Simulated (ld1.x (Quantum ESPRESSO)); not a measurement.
**Plane-wave convergence, PAW potential for Am**

| Property | Result |
| --- | --- |
| Element | Am |
| Generator | ld1.x (Quantum ESPRESSO) 7.5 |
| Type | PAW |
| Functional | LDA (PZ) |
| Relativity | scalar-relativistic |
| Frozen core | [Xe] 4f14 |
| Valence charge | 27 |
| Reference configuration | 5d10 5f7 6s2 6p6 6d0 7s2 7p0 |
| Partial waves | 6s (bound): rcut 1.75, rcutus 2.05 bohr; 7s (bound): rcut 1.75, rcutus 2.05 bohr; 6p (bound): rcut 2.60, rcutus 3.35 bohr; 7p (bound, empty): rcut 2.60, rcutus 3.35 bohr; 5d (bound): rcut 1.10, rcutus 1.55 bohr; 6d (bound, empty): rcut 1.10, rcutus 1.55 bohr; 5f (bound): rcut 1.65, rcutus 1.80 bohr; 5f channel at 1.4 Ry: rcut 1.65, rcutus 1.80 bohr |
| Local potential | all-electron potential smoothed inside 3.15 bohr (lloc = -1) |
| Core correction | Bessel-smoothed model core, default radius (core density twice the valence density) |
| Augmentation charge | GAUSS, radius 1.20 bohr |

The pseudo-atom Hamiltonian at the reference potential is diagonalised in spherical Bessel functions j_l(qr) that vanish at 20 bohr, with q² up to the cutoff. All-electron valence levels (Ry): 6s -3.7535, 7s -0.2994, 6p -1.6924, 7p -0.0736, 5d -8.1727, 6d -0.0995, 5f -0.1973.

Task: How do the lowest levels (Ry) of each channel move with the cutoff, and are there ghosts?

Result:

```json
{"cutoff (Ry)": "8", "s #1": "-3.7177", "s #2": "-0.2864", "s #3": "0.0062", "p #1": "-1.6922", "p #2": "-0.0554", "d #1": "-0.1950", "d #2": "0.0491", "f #1": "0.0986", "Σ f·Δε (mRy)": "81947.4"}
{"cutoff (Ry)": "12", "s #1": "-3.7516", "s #2": "-0.2962", "s #3": "0.0047", "p #1": "-1.6924", "p #2": "-0.0729", "d #1": "-2.2310", "d #2": "-0.0232", "f #1": "0.0984", "Σ f·Δε (mRy)": "61497.8"}
{"cutoff (Ry)": "18", "s #1": "-3.7532", "s #2": "-0.2990", "s #3": "0.0042", "p #1": "-1.6924", "p #2": "-0.0734", "d #1": "-6.3657", "d #2": "-0.0818", "f #1": "0.0818", "Σ f·Δε (mRy)": "20025.6"}
{"cutoff (Ry)": "25", "s #1": "-3.7534", "s #2": "-0.2994", "s #3": "0.0042", "p #1": "-1.6924", "p #2": "-0.0735", "d #1": "-7.6299", "d #2": "-0.0953", "f #1": "-0.1214", "Σ f·Δε (mRy)": "5959.4"}
{"cutoff (Ry)": "35", "s #1": "-3.7535", "s #2": "-0.2994", "s #3": "0.0042", "p #1": "-1.6924", "p #2": "-0.0735", "d #1": "-8.1242", "d #2": "-0.0994", "f #1": "-0.1909", "Σ f·Δε (mRy)": "529.6"}
{"cutoff (Ry)": "45", "s #1": "-3.7535", "s #2": "-0.2994", "s #3": "0.0042", "p #1": "-1.6924", "p #2": "-0.0735", "d #1": "-8.1698", "d #2": "-0.0994", "f #1": "-0.1963", "Σ f·Δε (mRy)": "35.6"}
{"cutoff (Ry)": "55", "s #1": "-3.7535", "s #2": "-0.2994", "s #3": "0.0042", "p #1": "-1.6924", "p #2": "-0.0735", "d #1": "-8.1709", "d #2": "-0.0995", "f #1": "-0.1966", "Σ f·Δε (mRy)": "22.9"}
{"cutoff (Ry)": "70", "s #1": "-3.7535", "s #2": "-0.2994", "s #3": "0.0042", "p #1": "-1.6924", "p #2": "-0.0735", "d #1": "-8.1723", "d #2": "-0.0996", "f #1": "-0.1972", "Σ f·Δε (mRy)": "4.7"}
{"cutoff (Ry)": "90", "s #1": "-3.7535", "s #2": "-0.2994", "s #3": "0.0042", "p #1": "-1.6924", "p #2": "-0.0735", "d #1": "-8.1725", "d #2": "-0.0996", "f #1": "-0.1972", "Σ f·Δε (mRy)": "2.1"}
{"cutoff (Ry)": "110", "s #1": "-3.7535", "s #2": "-0.2994", "s #3": "0.0042", "p #1": "-1.6924", "p #2": "-0.0735", "d #1": "-8.1726", "d #2": "-0.0996", "f #1": "-0.1973", "Σ f·Δε (mRy)": "0.6"}
{"cutoff (Ry)": "140", "s #1": "-3.7535", "s #2": "-0.2994", "s #3": "0.0042", "p #1": "-1.6924", "p #2": "-0.0735", "d #1": "-8.1727", "d #2": "-0.0996", "f #1": "-0.1973", "Σ f·Δε (mRy)": "0.3"}
{"cutoff (Ry)": "400", "s #1": "-3.7535", "s #2": "-0.2994", "s #3": "0.0042", "p #1": "-1.6924", "p #2": "-0.0735", "d #1": "-8.1727", "d #2": "-0.0996", "f #1": "-0.1973", "Σ f·Δε (mRy)": "0.0"}
```

Result: no extra level below or beside the all-electron valence levels (s, p, d, f tested); 10 mRy is reached at 70 Ry and 1 mRy at 110 Ry.

Test run stopped at test 6 of 9 (negative rho), 2 before it not solved.

Time and hardware: the calculation behind this took 5.3 s of wall time on one thread (processor not recorded).
